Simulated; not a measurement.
Problem. The mean radii <r> (bohr) of the occupied orbitals of an atom or ion are listed with their occupations. Calculated with a radial shooting solver on a logarithmic mesh with Libxc functionals: scalar-relativistic Kohn-Sham, PW91, spin-polarised, spherical densities, finite nucleus; Fermi nuclear charge, rms radius of each element as measured or else 0.836 A^(1/3) + 0.57 fm.

orbital  occ.       <r>
1s up       1  0.009133
1s down     1  0.009133
2s up       1   0.03842
2s down     1   0.03842
2p up       3   0.03966
2p down     3   0.03966
3s up       1    0.1009
3s down     1    0.1009
3p up       3    0.1118
3p down     3    0.1118
3d up       5    0.1037
3d down     5    0.1037
4s up       1    0.2150
4s down     1    0.2150
4p up       3    0.2447
4p down     3    0.2447
4d up       5    0.2530
4d down     5    0.2530
4f up       7    0.2392
4f down     7    0.2392
5s up       1    0.4216
5s down     1    0.4216
5p up       3    0.4927
5p down     3    0.4927
5d up       5    0.5529
5d down     5    0.5528
6s up       1    0.8405
6s down     1    0.8398
5f up       7    0.6396
5f down     7    0.6392
6p up       3     1.046
6p down     3     1.045
6d up       5     1.381
6d down     4     1.375
7s up       1     1.903
7s down     1     1.893
7p up       3     2.747
7p down     1     2.776
7d up       1     7.157

Name the element and its charge. Open shells, if any, are filled with parallel spins first.

Solution. Z = 116, livermorium, charge 0: Lv in [Rn] 5f14 6d9 7s2 7p4 7d1. The 1s radius gives Z: for a bare nucleus <r> = (2 gamma + 1)/(2Z) with gamma = sqrt(1 - (Z/c)^2), 0.0089 bohr for Z = 116, and screening makes it slightly larger (0.009133 here). The occupations add up to 116, and the charge is Z minus that.

Run time: the calculation behind this needed 0.46 s on one thread (processor not recorded).
